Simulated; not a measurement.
Results of a calculation; reference values are marked as such.
All-electron atom: the lawrencium ion Lr49+ in [Kr] 4d10 4f8.

Level of theory: non-relativistic Kohn-Sham, LDA (Slater exchange, Perdew-Wang correlation), spin-unpolarised, spherical densities, point nucleus; relativity is left out, which matters for an element this heavy (a radial shooting solver on a logarithmic mesh with Libxc functionals).

Energy parts (hartree):
| part | energy |
|---|---|
| total | -32040.7731 |
| kinetic | 32035.4254 |
| electron-nucleus | -71478.0098 |
| Hartree | 7823.8300 |
| exchange-correlation | -422.0186 |

Orbitals (lengths in bohr, moments of r in powers of bohr; <r^-3> diverges for s and p1/2; r(90%) holds 90 % of the orbital's charge):
orbital  occ.  eigenvalue (hartree)  r(90%)  <r^-3>      <r>
1s          2             -4744.189  0.0261       -  0.01468
2s          2             -906.4338  0.0935       -  0.06114
2p          6             -882.8840  0.0829   40050  0.05147
3s          2             -292.9637   0.218       -   0.1500
3p          6             -281.2923   0.210    9412   0.1418
3d         10             -259.5213   0.187    1732   0.1222
4s          2             -127.6850   0.427       -   0.3025
4p          6             -122.0911   0.426    2855   0.2985
4d         10             -111.7547   0.419   501.6   0.2874
4f          8             -97.86573   0.391   142.7   0.2616

The highest occupied level is 4f at -2663.1 eV. Summed over all electrons, <r^2> = 2.766 bohr^2, which gives a Langevin (diamagnetic) susceptibility term of -2.19 x 10^-6 cm^3/mol. Virial ratio -V/T = 2.00017. The electron density at the nucleus is 7.9e+05 e/bohr^3. The density falls to 0.001 e/bohr^3 at r = 0.86 bohr.

Run time: the run behind this took 0.08 s (wall time) on one thread (processor not recorded).
